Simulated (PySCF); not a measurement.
Isomers of C5H13NSSi.

All values: PBE0/pcSseg-1 (PySCF) at GFN2-xTB geometries, gas phase, one conformer each.

**Question.** Rank by dipole moment, lowest first.
A. `[CH3:1][N:2]([CH2:3][CH:4]1[CH2:5][CH2:6]1)[SiH2:7][SH:8]` with C1–N2–C3–C4 -78°, N2–C3–C4–C5 -86°, C1–N2–Si7–S8 -32°, N2–Si7–S8–H 87°
B. `[CH3:1][CH2:2][C:3]1([NH:4][SiH2:5][SH:6])[CH2:7][CH2:8]1` with C1–C2–C3–N4 65°, C2–C3–N4–Si5 -136°, C3–N4–Si5–S6 177°, N4–Si5–S6–H 75°
C. `[H]/[N:4]=[C:3](/[CH2:2][CH3:1])[CH2:5][CH2:6][S:7][SiH3:8]` with C1–C2–C3–N4 4°, C2–C3–C5–C6 -116°, C3–C5–C6–S7 67°, C5–C6–S7–Si8 -94°
D. `[CH2:1]=[C:2]([S:3][CH3:4])[C@H:5]([CH3:6])[SiH2:7][NH2:8]` with C1–C2–S3–C4 10°, C1–C2–C5–C6 41°, C2–C5–Si7–N8 -45°, C5–Si7–N8–H -172° and -30°
E. `[CH2:1]=[CH:2][CH2:3][CH2:4][N:5]([CH3:6])[SiH2:7][SH:8]` with C1–C2–C3–C4 75°, C2–C3–C4–N5 67°, C3–C4–N5–C6 -81°, C4–N5–Si7–S8 39°, N5–Si7–S8–H 60°
F. `[CH2:1]=[C:2]([CH3:3])[CH2:4][N:5]([CH3:6])[SiH2:7][SH:8]` with C1–C2–C4–N5 117°, C2–C4–N5–C6 -66°, C4–N5–Si7–S8 28°, N5–Si7–S8–H 64°

**Answer.** D (1.00 D), C (1.57 D), F (1.94 D), E (2.12 D), B (2.42 D), A (2.60 D).

**Question.** Rank by LUMO energy, highest first.
A. `[CH2:1]=[C:2]([S:3][CH3:4])[C@H:5]([CH3:6])[SiH2:7][NH2:8]` with C1–C2–S3–C4 10°, C1–C2–C5–C6 41°, C2–C5–Si7–N8 -45°, C5–Si7–N8–H -172° and -30°
B. `[H]/[N:8]=[CH:7]\[C:4]([SiH2:3][S:2][CH3:1])([CH3:5])[CH3:6]` with C1–S2–Si3–C4 -178°, S2–Si3–C4–C5 -62°, Si3–C4–C7–N8 99°
C. `[H]/[N:4]=[C:3](/[CH2:2][CH3:1])[CH2:5][CH2:6][S:7][SiH3:8]` with C1–C2–C3–N4 4°, C2–C3–C5–C6 -116°, C3–C5–C6–S7 67°, C5–C6–S7–Si8 -94°
D. `[CH3:1][N:2]([CH2:3][CH:4]1[CH2:5][CH2:6]1)[SiH2:7][SH:8]` with C1–N2–C3–C4 -78°, N2–C3–C4–C5 -86°, C1–N2–Si7–S8 -32°, N2–Si7–S8–H 87°
E. `[CH2:1]=[CH:2][CH2:3][CH2:4][N:5]([CH3:6])[SiH2:7][SH:8]` with C1–C2–C3–C4 75°, C2–C3–C4–N5 67°, C3–C4–N5–C6 -81°, C4–N5–Si7–S8 39°, N5–Si7–S8–H 60°

**Answer.** D (0.49 eV), A (0.32 eV), E (0.09 eV), C (-0.09 eV), B (-0.43 eV).

**Question.** Rank by the lowest IAO charge on any atom, highest value first.
A. `[CH3:1][CH2:2][C:3]1([NH:4][SiH2:5][SH:6])[CH2:7][CH2:8]1` with C1–C2–C3–N4 65°, C2–C3–N4–Si5 -136°, C3–N4–Si5–S6 177°, N4–Si5–S6–H 75°
B. `[CH2:1]=[C:2]([S:3][CH3:4])[C@H:5]([CH3:6])[SiH2:7][NH2:8]` with C1–C2–S3–C4 10°, C1–C2–C5–C6 41°, C2–C5–Si7–N8 -45°, C5–Si7–N8–H -172° and -30°
C. `[CH2:1]=[C:2]([CH3:3])[CH2:4][N:5]([CH3:6])[SiH2:7][SH:8]` with C1–C2–C4–N5 117°, C2–C4–N5–C6 -66°, C4–N5–Si7–S8 28°, N5–Si7–S8–H 64°
D. `[H]/[N:8]=[CH:7]\[C:4]([SiH2:3][S:2][CH3:1])([CH3:5])[CH3:6]` with C1–S2–Si3–C4 -178°, S2–Si3–C4–C5 -62°, Si3–C4–C7–N8 99°
E. `[H]/[N:4]=[C:3](/[CH2:2][CH3:1])[CH2:5][CH2:6][S:7][SiH3:8]` with C1–C2–C3–N4 4°, C2–C3–C5–C6 -116°, C3–C5–C6–S7 67°, C5–C6–S7–Si8 -94°

**Answer.** E (-0.464 e), D (-0.497 e), C (-0.518 e), A (-0.683 e), B (-0.848 e).

All values together:

| SMILES | μ (D) | HOMO (eV) | LUMO (eV) | lowest IAO charge (e) | highest IAO charge (e) | lowest Hirshfeld charge (e) | highest Hirshfeld charge (e) |
| --- | --- | --- | --- | --- | --- | --- | --- |
| CCC1(N[SiH2]S)CC1 | 2.42 | -6.60 | 0.42 | -0.683 (N) | +0.826 (Si) | -0.234 (N) | +0.342 (Si) |
| C=C(C)CN(C)[SiH2]S | 1.94 | -6.63 | 0.39 | -0.518 (N) | +0.813 (Si) | -0.173 (N) | +0.341 (Si) |
| [H]/N=C\C(C)(C)[SiH2]SC | 2.00 | -6.95 | -0.43 | -0.497 (C) | +0.682 (Si) | -0.237 (N) | +0.308 (Si) |
| [H]/N=C(/CC)CCS[SiH3] | 1.57 | -6.91 | -0.09 | -0.464 (N) | +0.552 (Si) | -0.219 (N) | +0.292 (Si) |
| C=CCCN(C)[SiH2]S | 2.12 | -6.41 | 0.09 | -0.516 (N) | +0.810 (Si) | -0.175 (N) | +0.341 (Si) |
| CN(CC1CC1)[SiH2]S | 2.60 | -6.47 | 0.49 | -0.515 (N) | +0.812 (Si) | -0.176 (N) | +0.338 (Si) |
| C=C(SC)[C@H](C)[SiH2]N | 1.00 | -6.12 | 0.32 | -0.848 (N) | +0.910 (Si) | -0.324 (N) | +0.361 (Si) |

Conformers: `[CH3:1][CH2:2][C:3]1([NH:4][SiH2:5][SH:6])[CH2:7][CH2:8]1` with C1–C2–C3–N4 65°, C2–C3–N4–Si5 -136°, C3–N4–Si5–S6 177°, N4–Si5–S6–H 75°; `[CH2:1]=[C:2]([CH3:3])[CH2:4][N:5]([CH3:6])[SiH2:7][SH:8]` with C1–C2–C4–N5 117°, C2–C4–N5–C6 -66°, C4–N5–Si7–S8 28°, N5–Si7–S8–H 64°; `[H]/[N:8]=[CH:7]\[C:4]([SiH2:3][S:2][CH3:1])([CH3:5])[CH3:6]` with C1–S2–Si3–C4 -178°, S2–Si3–C4–C5 -62°, Si3–C4–C7–N8 99°; `[H]/[N:4]=[C:3](/[CH2:2][CH3:1])[CH2:5][CH2:6][S:7][SiH3:8]` with C1–C2–C3–N4 4°, C2–C3–C5–C6 -116°, C3–C5–C6–S7 67°, C5–C6–S7–Si8 -94°; `[CH2:1]=[CH:2][CH2:3][CH2:4][N:5]([CH3:6])[SiH2:7][SH:8]` with C1–C2–C3–C4 75°, C2–C3–C4–N5 67°, C3–C4–N5–C6 -81°, C4–N5–Si7–S8 39°, N5–Si7–S8–H 60°; `[CH3:1][N:2]([CH2:3][CH:4]1[CH2:5][CH2:6]1)[SiH2:7][SH:8]` with C1–N2–C3–C4 -78°, N2–C3–C4–C5 -86°, C1–N2–Si7–S8 -32°, N2–Si7–S8–H 87°; `[CH2:1]=[C:2]([S:3][CH3:4])[C@H:5]([CH3:6])[SiH2:7][NH2:8]` with C1–C2–S3–C4 10°, C1–C2–C5–C6 41°, C2–C5–Si7–N8 -45°, C5–Si7–N8–H -172° and -30°.

Run times: 7 timed runs behind this (PBE0/pcSseg-1 NMR shielding; inputs of 21 atoms) took 41 s to 1.8 min of wall time each (median 93 s), on one thread of various Arm Neoverse and Intel Xeon processors. The hosts were shared, so the times are rough.
